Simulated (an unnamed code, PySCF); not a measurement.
Here is a job for PySCF.
```python
from pyscf import gto, scf, cc

mol = gto.M(
    atom='''
Cl    1.886515   -0.449020   -0.026176
Si   -0.000000   -0.000000   -0.000000
Cl   -1.332436   -1.409159   -0.011368
Cl   -0.554079    1.858179    0.037544
''',
    basis='sto-3g',
    charge=1,
    spin=0,
    verbose=4,
)

mf = scf.RHF(mol)
mf.kernel()

mycc = cc.CCSD(mf, frozen=20)
mycc.kernel()
et = mycc.ccsd_t()
print('E(CCSD(T)) = %.10f' % (mycc.e_tot + et))
```

Task: Write the same job for the unnamed code.

Result: One answer among several that fit: 
Unnamed-code input:
```yaml
crystal:
  periodic: [false, false, false]
  atoms:
    - {symbol: Cl, position_ang: [1.88651495, -0.44902000, -0.02617605]}
    - {symbol: Si, position_ang: [-0.00000000, -0.00000000, -0.00000000]}
    - {symbol: Cl, position_ang: [-1.33243554, -1.40915900, -0.01136841]}
    - {symbol: Cl, position_ang: [-0.55407941, 1.85817901, 0.03754447]}
basis:
  gaussian:
    orbitals: STO-3G
total_charge: 1
magnetization: {spin_polarized: false}
correlation: {method: ccsd_t, electrons: outside_noble_gas}
accuracy: high
```

Both were run: PySCF gave -1649.260292 Eh and the unnamed code -1649.260292 Eh, 0.000 mEh apart.
